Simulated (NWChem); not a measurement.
System: GaH₄SF; SMILES of its parts S.[F][GaH2]

Output (shortened):

```
             Northwest Computational Chemistry Package (NWChem) 7.3.0
             --------------------------------------------------------

 C1  symmetry detected

                             Geometry "geometry" -> ""
                             -------------------------

 Output coordinates in angstroms (scale by  1.889725989 to convert to a.u.)

  No.       Tag          Charge          X              Y              Z
 ---- ---------------- ---------- -------------- -------------- --------------
    1 Ga                  31.0000     0.37802352     0.76378880     0.00903191
    2 H                    1.0000     1.00044668     1.00096302     1.42272067
    3 H                    1.0000     1.00227740     0.95125170    -1.41387935
    4 F                    9.0000    -1.41196703     0.84226732     0.00594923
    5 S                   16.0000     0.01999183    -1.86343909     0.04902895
    6 H                    1.0000    -1.25478506    -1.41553058     0.16685755
    7 H                    1.0000    -0.07883406    -1.97951756    -1.29369439

 Effective nuclear repulsion energy (a.u.)     264.1632727338

                                 NWChem DFT Module
                                 -----------------

 Summary of "ao basis" -> "ao basis" (spherical)
 ------------------------------------------------------------------------------
       Tag                 Description            Shells   Functions and Types
 ---------------- ------------------------------  ------  ---------------------
 Ga                         def2-svp                12       32   5s4p3d
 H                          def2-svp                 3        5   2s1p
 F                          def2-svp                 6       14   3s2p1d
 S                          def2-svp                 8       18   4s3p1d

            General Information
            -------------------
          SCF calculation type: DFT
          Wavefunction type:  closed shell.
          No. of atoms     :     7
          No. of electrons :    60
           Alpha electrons :    30
            Beta electrons :    30
          Charge           :     0
          Spin multiplicity:     1
          Use of symmetry is: off; symmetry adaption is: off
          Maximum number of iterations: 150
          AO basis - number of functions:    84
                     number of shells:    38
          Convergence on energy requested:  1.00D-06
          Convergence on density requested:  1.00D-05
          Convergence on gradient requested:  5.00D-04

              XC Information
              --------------
                       PW6B95 Method XC Functional
                     Hartree-Fock (Exact) Exchange  0.280
                    PW6B95 GGA Exchange Functional  0.720
                      PW6B95 Correlation Potential  1.000

             Grid Information
             ----------------
          Grid used for XC integration:  medium
          Radial quadrature: Mura-Knowles
          Angular quadrature: Lebedev.
          Tag              B.-S. Rad. Rad. Pts. Rad. Cut. Ang. Pts.
          ---              ---------- --------- --------- ---------
          Ga                  1.30      112          10.0       590
          H                   0.35       45          11.0       434
          F                   0.50       49          10.0       434
          S                   1.00       88          10.0       590
          Grid pruning is: on
          Number of quadrature shells:   429
          Spatial weights used:  Erf1

      Superposition of Atomic Density Guess
      -------------------------------------

 Sum of atomic energies:       -2421.61280690

      Non-variational initial energy
      ------------------------------

 Total energy =   -2421.980997
 1-e energy   =   -3901.926604
 2-e energy   =    1215.782334
 HOMO         =      -0.339036
 LUMO         =       0.047573

     ---------------------------------------------
      Total Density - Mulliken Population Analysis
     ---------------------------------------------

    Atom       Charge   Shell Charges
 -----------   ------   -------------------------------------------------------
    1 Ga  31    30.16   2.00  2.00  2.00  0.92  0.21  6.00  5.98  0.61  0.37  8.10  1.83  0.14
    2 H    1     1.18   0.69  0.48  0.01
    3 H    1     1.18   0.69  0.49  0.01
    4 F    9     9.75   1.99  1.16  0.80  3.58  2.21  0.00
    5 S   16    16.15   2.00  1.99  1.18  0.62  5.94  1.73  2.65  0.03
    6 H    1     0.79   0.57  0.19  0.03
    7 H    1     0.79   0.57  0.19  0.03

   convergence    iter        energy       DeltaE   RMS-Dens  Diis-err
 ---------------- ----- ----------------- --------- --------- ---------
 d= 0,ls=0.0,diis     1  -2426.1747325576 -2.69D+03  1.82D-02  5.92D-01
 d= 0,ls=0.0,diis     2  -2426.1006316931  7.41D-02  1.01D-02  1.76D+00
 d= 0,ls=0.0,diis     3  -2426.2543749026 -1.54D-01  1.02D-03  1.20D-02
 d= 0,ls=0.0,diis     4  -2426.2554049470 -1.03D-03  2.62D-04  2.24D-03
 d= 0,ls=0.0,diis     5  -2426.2555742414 -1.69D-04  7.91D-05  1.88D-04
  Resetting Diis
 d= 0,ls=0.0,diis     6  -2426.2555849782 -1.07D-05  1.51D-05  2.40D-06
 d= 0,ls=0.0,diis     7  -2426.2555853360 -3.58D-07  6.13D-06  8.49D-08

         Total DFT energy =    -2426.255585336012
      One electron energy =    -3903.464538146292
           Coulomb energy =     1327.184599863602
    Exchange-Corr. energy =     -114.138919787166
 Nuclear repulsion energy =      264.163272733844

 Numeric. integr. density =       60.000031838270

                       DFT Final Molecular Orbital Analysis
                       ------------------------------------

 Vector   28  Occ=2.000000D+00  E=-3.692250D-01
              MO Center= -4.6D-01,  7.6D-01,  2.7D-02, r^2= 2.9D+00
   Bfn.  Coefficient  Atom+Function         Bfn.  Coefficient  Atom+Function
  ----- ------------  ---------------      ----- ------------  ---------------
    46      0.410479  4 F  px                47     -0.295252  4 F  py
    49     -0.285395  4 F  px                50      0.209141  4 F  py
    12      0.201593  1 Ga px                33      0.173125  2 H  s
    38      0.165154  3 H  s                  4      0.160480  1 Ga s
     5      0.123083  1 Ga s                  9     -0.119095  1 Ga px

 Vector   29  Occ=2.000000D+00  E=-3.228888D-01
              MO Center= -5.6D-02, -9.5D-01,  7.2D-02, r^2= 3.7D+00
   Bfn.  Coefficient  Atom+Function         Bfn.  Coefficient  Atom+Function
  ----- ------------  ---------------      ----- ------------  ---------------
    68      0.532449  5 S  py                65      0.382874  5 S  py
    47     -0.269163  4 F  py                62      0.214130  5 S  py
    50      0.193362  4 F  py                 4     -0.158093  1 Ga s
    33     -0.142233  2 H  s                 38     -0.105100  3 H  s
    67      0.097865  5 S  px                64      0.088144  5 S  px

 Vector   30  Occ=2.000000D+00  E=-3.050531D-01
              MO Center=  5.2D-01,  8.8D-01, -2.4D-02, r^2= 3.1D+00
   Bfn.  Coefficient  Atom+Function         Bfn.  Coefficient  Atom+Function
  ----- ------------  ---------------      ----- ------------  ---------------
    38     -0.310901  3 H  s                 33      0.301254  2 H  s
    48      0.278809  4 F  pz                39     -0.261511  3 H  s
    14      0.257441  1 Ga pz                34      0.250623  2 H  s
    51     -0.205919  4 F  pz                11     -0.154384  1 Ga pz
    21      0.108565  1 Ga d  1              68      0.051151  5 S  py

 Vector   31  Occ=0.000000D+00  E=-5.197089D-03
              MO Center=  1.7D-01, -6.5D-01, -3.5D-01, r^2= 5.5D+00
   Bfn.  Coefficient  Atom+Function         Bfn.  Coefficient  Atom+Function
  ----- ------------  ---------------      ----- ------------  ---------------
    81      0.776687  7 H  s                 16     -0.616999  1 Ga py
    69      0.602404  5 S  pz                60     -0.419914  5 S  s
    76     -0.421834  6 H  s                 67     -0.372435  5 S  px
    13     -0.250822  1 Ga py                80      0.230925  7 H  s
    66      0.189217  5 S  pz                75     -0.185383  6 H  s

 Vector   32  Occ=0.000000D+00  E= 1.148808D-02
              MO Center=  2.1D-01, -1.6D-01, -2.5D-01, r^2= 5.8D+00
   Bfn.  Coefficient  Atom+Function         Bfn.  Coefficient  Atom+Function
  ----- ------------  ---------------      ----- ------------  ---------------
    81      0.806081  7 H  s                 16      0.599496  1 Ga py
    69      0.599212  5 S  pz                68      0.313649  5 S  py
    15     -0.303466  1 Ga px                13      0.300395  1 Ga py
    60     -0.262673  5 S  s                 80      0.256387  7 H  s
     4     -0.201077  1 Ga s                 66      0.173694  5 S  pz

 Vector   33  Occ=0.000000D+00  E= 2.504670D-02
              MO Center= -6.6D-01, -1.5D+00, -1.3D-01, r^2= 3.5D+00
   Bfn.  Coefficient  Atom+Function         Bfn.  Coefficient  Atom+Function
  ----- ------------  ---------------      ----- ------------  ---------------
    76      1.117257  6 H  s                 60     -1.002832  5 S  s
    67      0.742645  5 S  px                81      0.506788  7 H  s
     5      0.422203  1 Ga s                  4     -0.360140  1 Ga s
    75      0.343502  6 H  s                 59     -0.269741  5 S  s
    68     -0.259248  5 S  py                64      0.216014  5 S  px

     ---------------------------------------------
      Total Density - Mulliken Population Analysis
     ---------------------------------------------

[...]
```

Level: PW6B95/def2-SVP. All runs use the structure optimised with PBE0/def2-SVP.

### Question
Write an input that gives this output.

### Answer
Several could match; the one computed here: the input that was run:
```
start job
memory heap 200 mb stack 900 mb global 1100 mb
geometry units angstroms noautoz
  Ga     0.397575     0.765522     0.053397
  H      1.267307     0.983955     1.333253
  H      0.774351     0.902812    -1.459449
  F     -1.359274     0.941696     0.357829
  S     -0.084006    -1.837601     0.208133
  H     -1.294001    -1.319398     0.535149
  H     -0.420199    -1.962964    -1.094712
end
basis spherical
  * library def2-svp
end
dft
  xc pw6b95
  iterations 150
  mulliken
end
task dft energy
```
